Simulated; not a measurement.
Species: the dubnium ion Db2+. Configuration: [Hg] 5f14 6p5.75 6d2.25 7s1 (fractional occupations, a model configuration).

Method: Dirac Kohn-Sham, PBE, spin-unpolarised, spherical densities, point nucleus; open shells fill j = l - 1/2 first; computed with a radial shooting solver on a logarithmic mesh with Libxc functionals.

Energy parts (eV):
total: -1082793.19
kinetic: 1466858.04
electron-nucleus: -2925111.10
Hartree: 392276.36
exchange-correlation: -16816.49

Orbitals (lengths in bohr, moments of r in powers of bohr; <r^-3> diverges for s and p1/2):
orbital  occ.  eigenvalue (eV)  <r^-3>      <r^2>
1s1/2       2        -161832.5       -  0.0001742
2s1/2       2        -31898.79       -   0.002510
2p1/2       2        -30850.33       -   0.001671
2p3/2       4        -23256.77   57760   0.002825
3s1/2       2        -8390.281       -    0.01643
3p1/2       2        -7921.203       -    0.01456
3p3/2       4        -6111.640   15210    0.02056
3d3/2       4        -5424.147    2742    0.01517
3d5/2       6        -5092.358    1928    0.01671
4s1/2       2        -2312.842       -    0.07442
4p1/2       2        -2095.127       -    0.07311
4p3/2       4        -1593.235    4314    0.09803
4d3/2       4        -1265.655   751.0    0.09433
4d5/2       6        -1179.785   510.8     0.1017
4f5/2       6        -748.3798   135.5    0.08962
4f7/2       8        -723.8596   124.3    0.09292
5s1/2       2        -567.5254       -     0.2970
5p1/2       2        -475.5766       -     0.3138
5p3/2       4        -339.9763    1157     0.4206
5d3/2       4        -209.4406   176.3     0.4944
5d5/2       6        -189.7626   117.2     0.5362
6s1/2       2        -101.2643       -      1.374
6p1/2       2         -72.2453       -      1.662
6p3/2    3.75         -49.2938   180.5      2.449
5f5/2       6         -42.4506   19.33     0.9362
5f7/2       8         -39.1123   17.21     0.9945
7s1/2       1         -20.6741       -      8.494
6d3/2    2.25         -19.5102   13.99      5.052
6d5/2       0         -18.0117   8.717      5.690

The highest occupied level is 6d3/2 at -19.510 eV. The density falls to 0.001 e/bohr^3 at r = 4.10 bohr.

The run behind this took 0.29 s (wall time) on one thread (processor not recorded).
